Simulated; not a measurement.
The same ligand exchange along the group B, Al, Ga.

Program: an electronic-structure code. Geometries: PBE0-D4/def2-TZVP. ΔE: electronic, gas phase. CCSD(T)/CBS is the MP2 limit (def2-TZVPP, def2-QZVPP) plus CCSD(T) − MP2 in def2-TZVPP, frozen cores. This one scheme is used for every species. Functionals use def2-TZVPP. B3LYP here is the variant with VWN-RPA as its local correlation; programs differ in this. For Ga outer-core shells are correlated without core-valence functions, which leaves a few kJ/mol of doubt a bond. Scalar relativity is left out up to krypton. One conformer a species, not always the lowest. Close contacts that the SMILES don't draw, and that count in the energies: Ga···O 2.20 Å in `O[Si](O)(O)[O][GaH2]`.

| reaction | B3LYP-D4 (kJ/mol) | ωB97X-V (kJ/mol) | revPBE-D4 (kJ/mol) | RPA@PBE/def2-TZVPP (kJ/mol) |
| --- | --- | --- | --- | --- |
| `BOCC` + `O[Si](O)(O)O` → `BO[Si](O)(O)O` + `CCO` | 22 | 22 | 23 | 22 |
| `CC[O][AlH2]` + `O[Si](O)(O)O` → `O[Si](O)(O)[O][AlH2]` + `CCO` | -21 | -22 | -18 | -23 |
| `CC[O][GaH2]` + `O[Si](O)(O)O` → `O[Si](O)(O)[O][GaH2]` + `CCO` | -25 | -34 | -24 | -36 |

**Question.** Give the CCSD(T)/CBS values in the same order. (Best estimate.)

**Answer.** The calculation gave: 23, -23, -33 kJ/mol.

Largest T1 diagnostic: 0.014, for `CC[O][GaH2]`.

Wall-clock times of runs on species here: PBE0-D4/def2-TZVP vibrational analysis (8 runs), 63 s to 6 min each. They ran on 2 to 4 threads of various AMD EPYC and Arm Neoverse processors (where recorded), plus one NVIDIA H100 GPU for one of the runs. Some shared hosts and GPUs; development build.
